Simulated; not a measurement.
Values are calculated unless marked as measured or tabulated.
Pt I, configuration [Xe] 4f14 5d9 6s1. Code: a radial shooting solver on a logarithmic mesh with Libxc functionals. Model: Dirac Kohn-Sham, LDA (Slater exchange, Perdew-Wang correlation), spin-unpolarised, spherical densities, point nucleus; open shells fill j = l - 1/2 first.

Normalised radial functions P(r) = r R(r) (large component), r in bohr:

r	5d3/2	5d5/2
0.001012	0.0000	0.0000
0.001178	0.0000	0.0000
0.001371	0.0000	0.0000
0.001609	0.0001	0.0000
0.001873	0.0001	0.0000
0.00218	0.0001	0.0000
0.002538	0.0001	0.0001
0.002955	0.0002	0.0001
0.00344	0.0003	0.0001
0.004005	0.0004	0.0002
0.004662	0.0006	0.0003
0.005428	0.0009	0.0005
0.006319	0.0013	0.0008
0.007415	0.0019	0.0013
0.008633	0.0028	0.0019
0.01005	0.0041	0.0029
0.0117	0.0059	0.0043
0.01362	0.0085	0.0064
0.01586	0.0123	0.0095
0.01846	0.0176	0.0139
0.02149	0.0249	0.0202
0.02502	0.0350	0.0290
0.02912	0.0485	0.0409
0.0339	0.0662	0.0569
0.03979	0.0901	0.0787
0.04632	0.1182	0.1047
0.05392	0.1510	0.1356
0.06277	0.1868	0.1701
0.07308	0.2225	0.2053
0.08508	0.2526	0.2364
0.09904	0.2698	0.2564
0.1153	0.2651	0.2568
0.1342	0.2301	0.2291
0.1563	0.1589	0.1668
0.1834	0.0456	0.0632
0.2135	-0.0882	-0.0628
0.2485	-0.2265	-0.1970
0.2893	-0.3406	-0.3125
0.3368	-0.3999	-0.3795
0.3921	-0.3807	-0.3739
0.4565	-0.2745	-0.2850
0.5314	-0.0920	-0.1203
0.6186	0.1398	0.0967
0.7202	0.3832	0.3309
0.8384	0.5989	0.5449
0.9839	0.7620	0.7142
1.145	0.8393	0.8033
1.333	0.8416	0.8207
1.552	0.7828	0.7775
1.807	0.6833	0.6919
2.104	0.5638	0.5832
2.449	0.4414	0.4676
2.851	0.3280	0.3572
3.319	0.2307	0.2593
3.864	0.1527	0.1782
4.535	0.0918	0.1121
5.279	0.0521	0.0669
6.146	0.0270	0.0367
7.155	0.0125	0.0183
8.329	0.0051	0.0081
9.697	0.0018	0.0032

5d3/2: eigenvalue -7.166 eV, 2 radial nodes at r = 0.194, 0.566 bohr, <r> = 1.65 bohr, 90 % of the charge inside 2.63 bohr. 5d5/2: eigenvalue -5.831 eV, 2 radial nodes at r = 0.198, 0.580 bohr, <r> = 1.74 bohr, 90 % of the charge inside 2.80 bohr.

Run time: the run behind this needed 0.17 s of wall time on one thread (processor not recorded).
